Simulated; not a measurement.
Isomers of CH7B3. Isolated molecules, 0 K electronic values unless said otherwise. One relaxed conformer stands for each flexible species; it need not be the lowest. Strings in code marks are SMILES.

Quantity: electronic energy of isomers of CH7B3 relative to `BC(B)B`, in kcal/mol.

A: `BB(B)C`
B: `BBBC`
C: `BBCB`

Order them by electronic energy of isomers of CH7B3 relative to `BC(B)B` (lowest first) at the level frozen-core CCSD(T)/cc-pVTZ // B3LYP-D3(BJ)/def2-TZVP.

C (14.0 kcal/mol), B (15.2 kcal/mol), A (18.1 kcal/mol)
